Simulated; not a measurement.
**One elementary step**

Start structure (C₂H₉FSi, closed shell), relaxed at PBE0-D4/def2-TZVP:

| atom | x (Å) | y (Å) | z (Å) |
| --- | --- | --- | --- |
| Si1 | -0.1245 | 0.0718 | 0.1171 |
| F2 | 1.4329 | -0.1460 | -0.2300 |
| C3 | -0.9088 | -1.5983 | 0.3214 |
| C4 | -0.8879 | 1.0622 | -1.2549 |
| H5 | -0.1673 | 0.8300 | 1.3962 |
| H6 | 3.2973 | 0.7535 | 1.3267 |
| H7 | 3.7413 | 1.0550 | 1.8461 |
| H8 | -1.9619 | -1.4944 | 0.5975 |
| H9 | -0.8574 | -2.1736 | -0.6064 |
| H10 | -0.4101 | -2.1711 | 1.1065 |
| H11 | -0.8362 | 0.5241 | -2.2048 |
| H12 | -0.3772 | 2.0201 | -1.3768 |
| H13 | -1.9402 | 1.2667 | -1.0384 |

The step: C₂H₇FSi (C[SiH](C)F) + H₂ → C₂H₈Si (C[SiH2]C) + HF; bonds formed: Si1–H7, F2–H6; bonds broken: Si1–F2, H6–H7. Basis: def2-TZVPP and def2-QZVPP; cores frozen in the correlated methods. Extrapolation: Hartree–Fock as exp(−7.88 √X), correlation as X^−2.97. Energies below are by CCSD(T) at an estimated basis limit (MP2 extrapolated from triple and quadruple zeta, plus CCSD(T) − MP2 in triple zeta).

**Question.** What are the electronic barrier and the energy of the step, from the start structure to the end structure? (An estimate is asked for; the value comes from the calculation.)

**Answer.** The calculation gives: Barrier 257.3 kJ/mol; step energy 115.5 kJ/mol (uphill); reverse barrier, their difference, 141.8 kJ/mol. Barrier and step energy count from the start structure, the reverse barrier from the end structure.

The saddle point: One imaginary mode of 1031i cm⁻¹.
| pair | start (Å) | saddle (Å) | end (Å) |
| --- | --- | --- | --- |
| Si1–H7 | 4.35 | 1.72 | 1.51 |
| F2–H6 | 2.59 | 1.22 | 0.93 |
| Si1–F2 | 1.61 | 2.00 | 3.36 |
| H6–H7 | 0.75 | 0.95 | 1.66 |

Zero-point energy (harmonic, PBE0-D4): ZPE is 252.9 kJ/mol at the start and 260.2 kJ/mol at the saddle, so the barrier goes from 257.3 to 264.6 kJ/mol.

The T1 diagnostic stays at or below 0.012.

For scale, one of the runs: CCSD(T)/def2-TZVPP, 261 basis functions, launched by `dft run in.yaml --threads 4 --pin off --events-out ev --progress --plain --max-ram 9574MiB`. Time: 4.1 min of wall clock on 4 CPU threads of an AMD EPYC; the host was shared. Peak host memory: 6.3 GiB.
